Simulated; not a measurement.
Reactions of C₃H₅F₃O, SMILES `FCOCC(F)F`.

Isolated molecules relaxed with PBE0-D4/def2-TZVP; ΔE leaves out vibrations. CCSD(T)/CBS is the MP2 limit (def2-TZVPP, def2-QZVPP) plus CCSD(T) − MP2 in def2-TZVPP, frozen cores. This one scheme is used for every species. DFT in def2-TZVPP. B3LYP here is the variant with VWN-RPA as its local correlation; programs differ in this. Open shells (•) are unrestricted, without spin–orbit coupling. Elements past krypton have def2 core potentials. For I outer-core shells are correlated without core-valence functions, which leaves a few kJ/mol of doubt a bond. One conformer a species, not always the lowest.

| reaction | PBE0-D4 (eV) | ωB97X-V (eV) | MP2/CBS(def2) (eV) | B3LYP-D4 (eV) | CCSD(T)/CBS(def2) (eV) |
| --- | --- | --- | --- | --- | --- |
| `FCOCC(F)F` + HI → `FC(F)I` + `COCF` | 0.39 | 0.47 | 0.36 | 0.35 | 0.42 |
| `FCOCC(F)F` → `F[CH]F`• + `[CH2]OCF`• | 3.98 | 4.14 | 4.38 | 3.88 | 4.22 |
| `FCOCC(F)F` → `COC(F)(F)CF` | -0.23 | -0.24 | -0.23 | -0.20 | -0.23 |
| `FCOCC(F)F` + `C=C` → `C=CCOCF` + `FCF` | 0.06 | 0.11 | 0.04 | 0.07 | 0.08 |

Largest T1 diagnostic: 0.015, for `F[CH]F`•.

Wall times of runs on species here: PBE0-D4/def2-TZVP vibrational analysis (8 runs), 3.6 s to 2.3 min each. They ran on 2 to 4 threads of various AMD EPYC, Arm Neoverse and Intel Xeon processors (where recorded). Some shared hosts; development build.
